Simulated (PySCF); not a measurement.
**Dipole response of Es⁹²⁺ (einsteinium, charge +92)**

[He] 2s2 2p3, high-spin 4S determinant. Calculation: PySCF 2.14, in an uncontracted even-tempered set (18 s from 87 bohr⁻², ratio 2.2; 13 p from 110 bohr⁻², ratio 2.2; 5 d from 410 bohr⁻², ratio 2.4; 5 f from 620 bohr⁻², ratio 2.4; 4 g from 930 bohr⁻², ratio 2.4); scalar relativity by spin-free X2C-1e. Coupled (time-dependent) response in atomic units; α is the mean over directions.

```tsv
method	mean α (bohr³)	C₆ (like pair)	S(−4)
UHF	1.262e-05	4.072e-08	2.602e-10
PBE0	1.259e-05	4.067e-08	2.577e-10
```

S(−4) is the Cauchy moment in α(ω) = α(0) + S(−4) ω² + …

α(iu) at UHF:

| u (hartree) | α(iu) (bohr³) |
| --- | --- |
| 0 | 1.262e-05 |
| 30.0 | 1.239e-05 |
| 60.0 | 1.178e-05 |
| 120 | 1.004e-05 |
| 180 | 8.406e-06 |
| 240 | 7.180e-06 |
| 300 | 6.287e-06 |
| 450 | 4.866e-06 |
| 600 | 3.964e-06 |
| 900 | 2.765e-06 |
| 1500 | 1.486e-06 |

A single London oscillator, α(iu) = α/(1 + u²/ω²), gives C₆ = (3/4) ω α². Matching the computed C₆ needs ω = 4 × 4.072e-08 / (3 × 1.262e-05²) = 341 hartree.

For an ion, C₆ is the dispersion term alone; charge-induced terms of lower order in 1/R come first.

Spin-orbit coupling, which splits the p, d and f shells strongly at this Z, is absent. Spin-orbit coupling is strong in this species (close to jj coupling), so the high-spin LS determinant is a model state, not a physical level.
